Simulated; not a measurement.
Basis-set extrapolation for CH₆AlClOSi, SMILES `[SiH3]O[CH2][AlH][Cl]` (PBE0-D4/def2-TZVP geometry, frozen core, the Gaussian-basis code of the program). Multiplicity 1, RHF reference.

|  | def2-TZVPP | def2-QZVPP |
| --- | --- | --- |
| HF | -1106.743291 | -1106.778147 |
| MP2 correlation | -0.802291 | -0.867917 |
| CCSD(T) correlation | -0.891638 | not run |

Energies in hartree. Use E(X) = E(∞) + A·exp(−7.88·√X) for Hartree–Fock and E(X) = E(∞) + B·X^(−2.97) for correlation, with X = 3 and 4, and add CCSD(T) minus MP2 of the smaller set to the MP2 limit.

Task: What is the CCSD(T) energy at the basis-set limit?

Result: HF limit: -1106.778147 + (-0.034856) × 0.13774 = -1106.78295. MP2 limit: -0.867917 + (-0.065626) × 0.74074 = -0.91653. Higher-order term: -0.891638 − (-0.802291) = -0.08935. Total: -1107.78883 hartree, 96.6 kcal/mol below CCSD(T)/def2-TZVPP.

Wall times of runs on this molecule (11 atoms): PBE0-D4/def2-TZVPP single point, 3.3 s; CCSD(T)/def2-TZVPP single point, 2.3 min. They ran on 4 threads of Arm Neoverse V2. The hosts were shared, so the times are rough. The program was a development build.
